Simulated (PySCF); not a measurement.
Method: TPSSh-D3(BJ)/def2-TZVP // BP86-D3(BJ)/def2-SVP (PySCF). All species are isolated molecules in the gas phase. 

Reference species: [Mo(F)5(CH3)] (neutral, multiplicity 1).

```json
{
  "mean_distance_from_the_central_atom_to_its_bonded_neighbours": "1.905 Å",
  "HOMO–LUMO gap": "3.51 eV"
}
```

Changed species: [Mo(F)6] (0 of 6 F replaced by CH3; the reference has 1 of 6 F replaced by CH3).

**Question.** What does the change do to the mean distance from the central atom to its bonded neighbours and HOMO–LUMO gap?

**Answer.** the mean distance from the central atom to its bonded neighbours drops by 0.062 Å, to 1.843 Å; the HOMO–LUMO gap rises by 1.91 eV, to 5.42 eV.
